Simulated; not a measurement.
ClCs (SMILES [Cl][Cs]), singlet, at a GFN2-xTB geometry (such geometries of metal compounds can be far from the true shape) (core potentials on Cs).

Here is a job for the program.
Input:
```yaml
crystal:
  periodic: [false, false, false]
  atoms:
    - {symbol: Cs, position_ang: [-0.00000000, -0.00000000, -0.68024263]}
    - {symbol: Cl, position_ang: [0.00000000, 0.00000000, 2.20078499]}
basis:
  gaussian:
    orbitals: def2-SVP
hamiltonian:
  xc: b3lyp
```

**Question.** What is the computed total energy (B3LYP/def2-SVP run with an electronic-structure code)?

**Answer.** -480.3077 Eh

**Question.** Predict the number of basis functions from B3LYP/def2-SVP.

**Answer.** 42
